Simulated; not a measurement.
Results of a calculation; reference values are marked as such.
Neutral argon, configuration [Ne] 3p6 4f2 (not the ground configuration).

Level of theory: Dirac Kohn-Sham, SOGGA, spin-unpolarised, spherical densities, point nucleus; open shells fill j = l - 1/2 first (a radial shooting solver on a logarithmic mesh with Libxc functionals).

Energy parts (hartree):
part                       energy
total                  -525.79754
kinetic                 528.98875
electron-nucleus      -1242.54904
Hartree                 216.82826
exchange-correlation    -29.06551

Orbitals (lengths in bohr, moments of r in powers of bohr; r(max) is where P^2 peaks):
[
 {"orbital": "1s1/2", "occ.": "2", "eigenvalue (hartree)": "-115.4751", "<r>": "0.08580", "<r^4>": "0.0002531", "r(max)": "0.05611", "small-component weight": "4.11e-03"},
 {"orbital": "2s1/2", "occ.": "2", "eigenvalue (hartree)": "-11.86205", "<r>": "0.4140", "<r^4>": "0.07408", "r(max)": "0.3389", "small-component weight": "6.61e-04"},
 {"orbital": "2p1/2", "occ.": "2", "eigenvalue (hartree)": "-9.46284", "<r>": "0.3747", "<r^4>": "0.06443", "r(max)": "0.2796", "small-component weight": "6.40e-04"},
 {"orbital": "2p3/2", "occ.": "4", "eigenvalue (hartree)": "-9.38071", "<r>": "0.3771", "<r^4>": "0.06585", "r(max)": "0.2814", "small-component weight": "6.35e-04"},
 {"orbital": "3p1/2", "occ.": "2", "eigenvalue (hartree)": "-1.12897", "<r>": "1.450", "<r^4>": "10.29", "r(max)": "1.220", "small-component weight": "1.04e-04"},
 {"orbital": "3p3/2", "occ.": "4", "eigenvalue (hartree)": "-1.12059", "<r>": "1.456", "<r^4>": "10.47", "r(max)": "1.226", "small-component weight": "1.03e-04"},
 {"orbital": "4f5/2", "occ.": "2", "eigenvalue (hartree)": "-0.02212", "<r>": "10.80", "<r^4>": "25780", "r(max)": "9.899", "small-component weight": "2.40e-06"},
 {"orbital": "4f7/2", "occ.": "0", "eigenvalue (hartree)": "-0.02212", "<r>": "10.80", "<r^4>": "25780", "r(max)": "9.899", "small-component weight": "2.40e-06"}
]

The highest occupied level is 4f5/2 at -0.602 eV. Summed over all electrons, <r^2> = 277.9 bohr^2, which gives a Langevin (diamagnetic) susceptibility term of -220 x 10^-6 cm^3/mol. The density falls to 0.001 e/bohr^3 at r = 3.28 bohr.

Cost: the run behind this needed 0.14 s of wall time on one thread of Arm Neoverse N1. The host was shared with other jobs, which can slow a run.
